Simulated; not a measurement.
Problem. These are the eigenvalues of the occupied orbitals of an atom or ion with whole-number occupations (hartree). All-electron calculation, scalar-relativistic Kohn-Sham, r2SCAN, spin-unpolarised, spherical densities, finite nucleus; meta-GGA in the generalised Kohn-Sham scheme; Fermi nuclear charge, rms radius of each element as measured or else 0.836 A^(1/3) + 0.57 fm. Program: a radial shooting solver on a logarithmic mesh with Libxc functionals.

| orbital | eigenvalue |
|---|---|
| 1s | -5656.116 |
| 2s | -1108.290 |
| 2p | -877.7242 |
| 3s | -290.2477 |
| 3p | -227.6625 |
| 3d | -182.5484 |
| 4s | -79.00747 |
| 4p | -58.62087 |
| 4d | -41.33936 |
| 4f | -24.23173 |
| 5s | -18.58981 |
| 5p | -12.03984 |
| 5d | -6.02571 |
| 6s | -2.75315 |
| 6p | -1.22757 |
| 5f | -0.54355 |
| 7s | -0.24345 |
| 7p | -0.06950 |

Which element is it, and in what charge state? The configuration may be excited.

Solution. Z = 103, lawrencium, charge 0: Lr in [Rn] 5f14 7s2 7p1. The list shows which subshells hold electrons but not how many an open one holds; the 1s level, -5656.1 hartree, gives Z - s = 106.4 by -(Z - s)^2/2, which with screening and relativity narrows Z to a few neighbours, and the depths of the outer levels then fix element, charge and occupations together.

Run time: the run behind this took 2.7 s of wall time on one thread (processor not recorded).
